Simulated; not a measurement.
Tm(fmdH)3 (C3H9N6Tm). Charge 0, multiplicity 3. Geometry PBE0-D4/def2-SVP.

Cartesian coordinates in Å:
```
Tm -0.018 -0.014 -0.005
N 2.283 0.002 0.347
C 2.227 1.159 0.980
N 1.043 1.723 1.123
H 3.209 -0.394 0.250
H 3.144 1.640 1.377
H 1.041 2.605 1.619
N -0.478 -2.292 -0.113
C -0.936 -2.306 1.125
N -0.948 -1.166 1.789
H -0.484 -3.187 -0.585
H -1.297 -3.245 1.592
H -1.299 -1.221 2.736
N -0.085 0.625 -2.240
C -1.287 1.151 -2.104
N -1.863 1.069 -0.919
H 0.326 0.716 -3.160
H -1.795 1.647 -2.955
H -2.781 1.489 -0.856
```

In the def2 sets Tm takes a core potential; there is no spin–orbit coupling. With an open 4f shell the SCF may have ended on a state above the lowest.

(1) Estimate the α-spin orbital energies around the gap (eV) with HF/def2-TZVP, PBE-D4/def2-TZVP, r2SCAN-D4/def2-TZVP, PBE0-D4/def2-SVP, PBE0-D4/def2-TZVP.

Answers

(1) 
| orbital | HF/def2-TZVP | PBE-D4/def2-TZVP | r2SCAN-D4/def2-TZVP | PBE0-D4/def2-SVP | PBE0-D4/def2-TZVP |
| --- | --- | --- | --- | --- | --- |
| HOMO−5 | -12.18 | -6.67 | -7.27 | -8.38 | -8.51 |
| HOMO−4 | -11.08 | -6.00 | -6.34 | -7.33 | -7.50 |
| HOMO−3 | -11.08 | -5.86 | -6.31 | -7.33 | -7.49 |
| HOMO−2 | -9.02 | -5.15 | -5.27 | -6.00 | -6.22 |
| HOMO−1 | -8.99 | -5.13 | -5.25 | -5.97 | -6.20 |
| HOMO | -8.98 | -4.84 | -5.20 | -5.95 | -6.18 |
| LUMO | 2.15 | -0.53 | -0.35 | 0.68 | 0.45 |
| LUMO+1 | 2.54 | -0.43 | -0.32 | 0.71 | 0.48 |
| LUMO+2 | 2.59 | -0.04 | 0.32 | 0.91 | 0.58 |
| LUMO+3 | 2.61 | 0.06 | 0.60 | 1.19 | 0.93 |
| LUMO+4 | 4.36 | 0.26 | 0.68 | 1.33 | 0.94 |
| LUMO+5 | 4.41 | 0.34 | 0.99 | 1.36 | 0.97 |
| β HOMO | -8.99 | -4.77 | -5.14 | -5.95 | -6.17 |
| β LUMO | 2.15 | -4.54 | -3.54 | -0.97 | -1.15 |

Cost: 5 timed runs behind this (inputs of 19 atoms) took 1.8 to 9.3 min of wall time each (median 3.6 min), on 4 threads of Intel Xeon at 2.7 GHz. Among them: PBE0-D4/def2-SVP single point, 1.8 min; PBE-D4/def2-TZVP single point, 2.8 min; PBE0-D4/def2-TZVP single point, 5.4 min; r2SCAN-D4/def2-TZVP single point, 9.3 min. The times give a sense of scale, and aren't a controlled comparison. The hosts were shared, and the program was a development build.
